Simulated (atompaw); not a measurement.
## Cutoff test, barium, PAW (atompaw)

Ba (Z = 56), PAW, made with atompaw 4.2.0.5 (PBE, scalar-relativistic). Core [Xe], reference 5d0 6s2 6p0. Waves: 6s (bound): rc 3.00 bohr; 6s channel at 1 Ry: rc 3.00 bohr; 6p (bound, empty): rc 3.00 bohr; 6p channel at 0.75 Ry: rc 3.00 bohr; 5d (bound, empty): rc 3.00 bohr; 5d channel at 0.45 Ry: rc 3.00 bohr; 4f channel at 0.35 Ry: rc 3.00 bohr. Local part: troulliermartins scheme with l = 4 at -0.5 Ry, radius 2.80 bohr. Core correction: smooth core density matched at 2.20 bohr. Augmentation charge: besselshape compensation charge, radius 2.15 bohr; PAW radius 3.00 bohr; waves and projectors: custom rrkj vanderbiltortho.

The pseudo-atom Hamiltonian at the reference potential is diagonalised in spherical Bessel functions j_l(qr) that vanish at 20 bohr, with q² up to the cutoff. All-electron valence levels (Ry): 6s -0.2374, 6p -0.0914, 5d -0.1484.

Question: How do the lowest levels (Ry) of each channel move with the cutoff, and are there ghosts?

Answer:

| cutoff (Ry) | s #1 | s #2 | s #3 | p #1 | p #2 | p #3 | d #1 | f #1 | f #2 | Σ f·Δε (mRy) |
| --- | --- | --- | --- | --- | --- | --- | --- | --- | --- | --- |
| 8 | -1.5909 | -0.2275 | 0.0026 | -0.1022 | 0.0421 | 0.1811 | -0.1452 | 0.0819 | 0.1838 | 19.9 |
| 10 | -3.6564 | -0.2367 | 0.0016 | -0.1354 | 0.0251 | 0.1196 | -0.1479 | 0.0817 | 0.1815 | 1.5 |
| 12 | -4.4154 | -0.2373 | 0.0016 | -1.0874 | -0.0892 | 0.0456 | -0.1483 | 0.0814 | 0.1756 | 0.2 |
| 15 | -4.5431 | -0.2373 | 0.0016 | -1.5964 | -0.0912 | 0.0451 | -0.1483 | 0.0808 | 0.1529 | 0.2 |
| 18 | -4.5507 | -0.2374 | 0.0016 | -1.6266 | -0.0912 | 0.0451 | -0.1484 | 0.0805 | 0.1424 | 0.1 |
| 400 | -4.6043 | -0.2374 | 0.0016 | -1.6318 | -0.0913 | 0.0451 | -0.1484 | 0.0804 | 0.1391 | 0.0 |

Result: ghost states, extra bound levels that the all-electron valence spectrum of the same l lacks: s at -62.6 eV, p at -22.2 eV (a true bound ghost makes a file unfit for plane-wave use); 10 mRy is reached at 10 Ry and 1 mRy at 12 Ry.

Time and hardware: the atompaw run behind this needed 8.8 s on one thread (processor not recorded).
